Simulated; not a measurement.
Values are calculated unless marked as measured or tabulated.
All-electron atom: Db IV in [Rn] 5f14 6d2. Code: a radial shooting solver on a logarithmic mesh with Libxc functionals. Model: Dirac Kohn-Sham, relativistic LDA (MacDonald-Vosko exchange, VWN5 correlation), spin-unpolarised, spherical densities, finite nucleus; open shells fill j = l - 1/2 first; Fermi nuclear charge, rms radius 5.96 fm (estimated from 0.836 A^(1/3) + 0.57 fm).

X-ray form factor f0, the Fourier transform of the density (f0(0) = 102):

sin(theta)/lambda (1/angstrom),f0 (electrons)
0.05,101.093
0.1,98.537
0.15,94.746
0.2,90.215
0.25,85.380
0.3,80.555
0.4,71.620
0.5,64.041
0.6,57.776
0.8,48.244
1,41.399
1.25,35.063
1.5,30.069
2,22.255

The calculation behind this needed 0.18 s of wall time on one thread (processor not recorded).
